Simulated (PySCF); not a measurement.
Screening by computed properties: pick the candidate that meets the target.

All species are isolated and taken at one optimised geometry (atoms past krypton carry core potentials, spin–orbit coupling is left out). Electronic properties by PySCF.

The conformers computed, where there is a choice (atom-mapped SMILES and torsion angles):
- `[CH3:1][S@@+:2]([AlH3-:3])[CH2:4][c:5]1[cH:6][cH:7][cH:8][o:9]1`: C1–S2–C4–C5 -62°, S2–C4–C5–C6 93°
- `[CH3:1][S:2][GeH2:3][SH:4]`: C1–S2–Ge3–S4 56°, H–S4–Ge3–S2 58°
- `[CH2:1]=[CH:2]/[CH:3]=[CH:4]/[S:5]([CH3:6])(=[O:7])=[O:8]`: C1–C2–C3–C4 -179°, C3–C4–S5–C6 115°
- `[CH3:1][C:2]#[C:3][CH2:4][S:5]([CH3:6])(=[O:7])=[O:8]`: C3–C4–S5–C6 60°
- `[CH3:1][O:2][CH2:3][O:4][CH3:5]`: C1–O2–C3–O4 -67°, O2–C3–O4–C5 -67°
- `[OH:1][CH2:2][CH2:3][CH2:4][OH:5]`: O1–C2–C3–C4 70°, C2–C3–C4–O5 -59°, H–O1–C2–C3 -44°, H–O5–C4–C3 172°

The conformers of `O=C=N[SiH]1CC=CC1` aren't listed.

**Question.** Wanted: dipole moment above 3 D (CAM-B3LYP/def2-SVPD) and static isotropic polarisability above 80 au (CAM-B3LYP/def2-SVPD), at PBE0-D3(BJ)/def2-SVP geometries. Which candidate meets both?
A. `[BH3-][PH3+]`
B. `[H][Au]<-[P](F)(F)F`
C. `C[S@@+]([AlH3-])Cc1ccco1`
D. `Fc1cc(c(cc1F)F)F`
E. `C[S][GeH2][SH]`

**Answer.** C. Computed values:
```csv
species,dipole moment,static isotropic polarisability
Fc1cc(c(cc1F)F)F,0.00 D,68.8 au
C[S][GeH2][SH],0.58 D,87.7 au
[H][Au]<-[P](F)(F)F,1.96 D,58.4 au
[BH3-][PH3+],4.19 D,47.6 au
C[S@@+]([AlH3-])Cc1ccco1,5.17 D,125.0 au
```

**Question.** Wanted: HOMO energy between -8.5 eV and -8.2 eV (CAM-B3LYP/def2-SVPD) and HOMO–LUMO gap below 9.8 eV (CAM-B3LYP/def2-SVPD), at PBE0-D3(BJ)/def2-SVP geometries. Which candidate meets both?
A. `[BH3-][PH3+]`
B. `C[S@@+]([AlH3-])CC1=CC=CO1`
C. `s1[cH+]sc(Cl)c1`
D. `C(#CC)CS(C)(=O)=O`
E. `O=C=N[SiH]1CC=CC1`
F. `C=C/C=C/S(C)(=O)=O`
G. `C[S][GeH2][SH]`

**Answer.** G. Computed values:
```
                   species  HOMO energy  HOMO–LUMO gap
           s1[cH+]sc(Cl)c1    -14.13 eV        7.21 eV
              [BH3-][PH3+]     -9.97 eV       10.73 eV
         C(#CC)CS(C)(=O)=O     -9.06 eV        9.82 eV
        C=C/C=C/S(C)(=O)=O     -8.90 eV        8.00 eV
         O=C=N[SiH]1CC=CC1     -8.67 eV        9.71 eV
            C[S][GeH2][SH]     -8.28 eV        8.61 eV
C[S@@+]([AlH3-])CC1=CC=CO1     -8.13 eV        8.51 eV
```

**Question.** Wanted: lowest triplet excitation (Tamm–Dancoff) below 4 eV (TDA CAM-B3LYP/def2-SVPD) and vertical ionisation energy below 9.5 eV (ΔSCF CAM-B3LYP/def2-SVPD), at PBE0-D3(BJ)/def2-SVP geometries. Which candidate meets both?
A. `[BH3-][PH3+]`
B. `C=C/C=C/S(C)(=O)=O`
C. `O=C=N[SiH]1CC=CC1`
D. `C[S@@+]([AlH3-])Cc1ccco1`
E. `C[S][GeH2][SH]`
F. `COCOC`
G. `C(O)CCO`

**Answer.** D. Computed values:
```csv
species,lowest triplet excitation (Tamm–Dancoff),vertical ionisation energy
C=C/C=C/S(C)(=O)=O,3.10 eV,9.58 eV
C[S@@+]([AlH3-])Cc1ccco1,3.83 eV,8.76 eV
O=C=N[SiH]1CC=CC1,4.28 eV,9.44 eV
C[S][GeH2][SH],4.83 eV,9.06 eV
C(O)CCO,6.77 eV,10.09 eV
[BH3-][PH3+],7.44 eV,11.08 eV
COCOC,7.58 eV,10.36 eV
```

**Question.** Wanted: electronic spatial extent ⟨r²⟩ about the centre of nuclear charge between 460 bohr² and 1200 bohr² (CAM-B3LYP/def2-SVPD) and lowest singlet excitation below 6 eV (TDDFT CAM-B3LYP/def2-SVPD), at PBE0-D3(BJ)/def2-SVP geometries. Which candidate meets both?
A. `CC#CCS(C)(=O)=O`
B. `Fc1cc(F)c(F)cc1F`
C. `C[S@@+]([AlH3-])Cc1ccco1`
D. `Clc1cs[cH+]s1`
E. `[BH3-][PH3+]`
F. `OCCCO`
G. `O(COC)C`

**Answer.** D. Computed values:
```csv
species,electronic spatial extent ⟨r²⟩ about the centre of nuclear charge,lowest singlet excitation
[BH3-][PH3+],183 bohr²,7.85 eV
OCCCO,456 bohr²,7.07 eV
O(COC)C,470 bohr²,7.73 eV
Clc1cs[cH+]s1,952 bohr²,4.41 eV
Fc1cc(F)c(F)cc1F,1365 bohr²,5.23 eV
CC#CCS(C)(=O)=O,1415 bohr²,6.15 eV
C[S@@+]([AlH3-])Cc1ccco1,1751 bohr²,5.69 eV
```

Time and hardware: 11 timed runs behind this (TDDFT CAM-B3LYP/def2-SVPD; inputs of 6 to 20 atoms) took 14 s to 10 min of wall time each (median 67 s), on one thread of Arm Neoverse V1 or Arm Neoverse V2 (where recorded). Some hosts were shared with other jobs.
